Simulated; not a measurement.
The numbers below are computed, except where a source is named.
All-electron atom: Pa II in [Hg] 5f3 6p5 7s2 (not the ground configuration). Level of theory: scalar-relativistic Kohn-Sham, PBE, spin-polarised, spherical densities, point nucleus; open shells are filled with parallel spins first (spin-orbit coupling, left out, can overturn this in heavy ions) (a radial shooting solver on a logarithmic mesh with Libxc functionals).

Local quantities along the radius. ELF = 1/(1 + alpha^2) is the electron localisation function; alpha = (tau - tau_W)/tau_unif compares the Pauli kinetic energy density with that of the uniform gas (summed over spins); 4 pi r^2 rho is in e/bohr; s = |grad rho|/(2 (3 pi^2)^(1/3) rho^(4/3)) is the reduced gradient; -r V(r) is the screened charge that the Kohn-Sham potential of spin up presents (atomic units). tau is taken from the large components.

| r (bohr) | ELF | alpha | 4 pi r^2 rho | s | -r V(r) |
|---|---|---|---|---|---|
| 0.001674 | 0.999 | 0.02757 | 40.12 | 0.7570 | 89.97 |
| 0.001965 | 0.999 | 0.03088 | 48.26 | 0.7194 | 89.78 |
| 0.002306 | 0.999 | 0.03517 | 57.51 | 0.6900 | 89.56 |
| 0.002684 | 0.998 | 0.04048 | 67.25 | 0.6692 | 89.31 |
| 0.00315 | 0.998 | 0.04792 | 78.31 | 0.6545 | 89.01 |
| 0.003697 | 0.997 | 0.05812 | 89.85 | 0.6469 | 88.67 |
| 0.004338 | 0.995 | 0.07245 | 101.3 | 0.6463 | 88.27 |
| 0.005091 | 0.991 | 0.09313 | 112.0 | 0.6527 | 87.81 |
| 0.005974 | 0.985 | 0.1239 | 121.1 | 0.6659 | 87.28 |
| 0.006955 | 0.973 | 0.1680 | 127.3 | 0.6841 | 86.70 |
| 0.008162 | 0.946 | 0.2400 | 130.7 | 0.7075 | 86.00 |
| 0.009578 | 0.888 | 0.3544 | 130.5 | 0.7310 | 85.21 |
| 0.01124 | 0.778 | 0.5338 | 127.0 | 0.7456 | 84.31 |
| 0.01319 | 0.612 | 0.7964 | 121.6 | 0.7351 | 83.29 |
| 0.01548 | 0.445 | 1.116 | 116.7 | 0.6787 | 82.12 |
| 0.01816 | 0.348 | 1.368 | 115.2 | 0.5675 | 80.81 |
| 0.02115 | 0.342 | 1.387 | 119.5 | 0.4360 | 79.42 |
| 0.02482 | 0.423 | 1.167 | 131.2 | 0.3257 | 77.80 |
| 0.02912 | 0.563 | 0.8813 | 148.4 | 0.2814 | 76.00 |
| 0.03417 | 0.686 | 0.6760 | 166.0 | 0.2981 | 73.99 |
| 0.0401 | 0.743 | 0.5888 | 177.1 | 0.3522 | 71.77 |
| 0.04706 | 0.718 | 0.6261 | 176.2 | 0.4200 | 69.32 |
| 0.05479 | 0.609 | 0.8017 | 164.5 | 0.4694 | 66.77 |
| 0.0643 | 0.439 | 1.131 | 148.7 | 0.4571 | 63.87 |
| 0.07545 | 0.350 | 1.362 | 140.7 | 0.3473 | 60.74 |
| 0.08854 | 0.419 | 1.178 | 147.7 | 0.2271 | 57.44 |
| 0.1039 | 0.587 | 0.8383 | 163.5 | 0.2097 | 53.97 |
| 0.1219 | 0.698 | 0.6572 | 171.0 | 0.2843 | 50.30 |
| 0.142 | 0.679 | 0.6878 | 158.4 | 0.3893 | 46.68 |
| 0.1666 | 0.499 | 1.001 | 129.7 | 0.4642 | 42.74 |
| 0.1955 | 0.314 | 1.476 | 106.8 | 0.3753 | 38.72 |
| 0.2294 | 0.369 | 1.308 | 105.9 | 0.1876 | 34.75 |
| 0.2692 | 0.593 | 0.8289 | 118.5 | 0.1664 | 30.84 |
| 0.3159 | 0.713 | 0.6350 | 120.7 | 0.2755 | 27.04 |
| 0.3678 | 0.681 | 0.6838 | 102.2 | 0.4165 | 23.64 |
| 0.4316 | 0.502 | 0.9953 | 71.83 | 0.5421 | 20.36 |
| 0.5065 | 0.322 | 1.451 | 49.03 | 0.5112 | 17.38 |
| 0.5944 | 0.380 | 1.279 | 39.97 | 0.3484 | 14.76 |
| 0.6975 | 0.587 | 0.8390 | 36.88 | 0.3290 | 12.43 |
| 0.8185 | 0.645 | 0.7425 | 31.56 | 0.4343 | 10.32 |
| 0.9605 | 0.541 | 0.9206 | 23.59 | 0.5493 | 8.466 |
| 1.118 | 0.418 | 1.180 | 16.83 | 0.5928 | 6.982 |
| 1.312 | 0.401 | 1.223 | 12.20 | 0.5688 | 5.728 |
| 1.54 | 0.485 | 1.030 | 9.222 | 0.5880 | 4.738 |
| 1.807 | 0.526 | 0.9484 | 6.670 | 0.7091 | 3.932 |
| 2.121 | 0.429 | 1.153 | 4.353 | 0.8914 | 3.265 |
| 2.489 | 0.264 | 1.669 | 2.638 | 1.037 | 2.727 |
| 2.897 | 0.191 | 2.058 | 1.675 | 1.049 | 2.349 |
| 3.4 | 0.255 | 1.708 | 1.128 | 1.037 | 2.091 |
| 3.99 | 0.477 | 1.048 | 0.7596 | 1.242 | 1.911 |
| 4.682 | 0.708 | 0.6425 | 0.4444 | 1.767 | 1.723 |
| 5.494 | 0.811 | 0.4830 | 0.2073 | 2.722 | 1.564 |
| 6.448 | 0.807 | 0.4892 | 0.07386 | 4.519 | 1.471 |
| 7.506 | 0.682 | 0.6824 | 0.02060 | 8.030 | 1.363 |
| 8.809 | 0.346 | 1.375 | 0.003717 | 16.42 | 1.227 |
| 10.34 | 0.060 | 3.954 | 0.0004382 | 38.14 | 1.117 |

On this mesh the ELF has minima near r = 0.021, 0.075, 0.20, 0.51, 1.3, 2.9 bohr, which separate the shells, and maxima near 0.040 (0.74), 0.12 (0.70), 0.32 (0.71), 0.82 (0.64), 1.8 (0.53), 5.5 (0.81).

Time and hardware: the run behind this needed 0.53 s of wall time on one thread (processor not recorded).
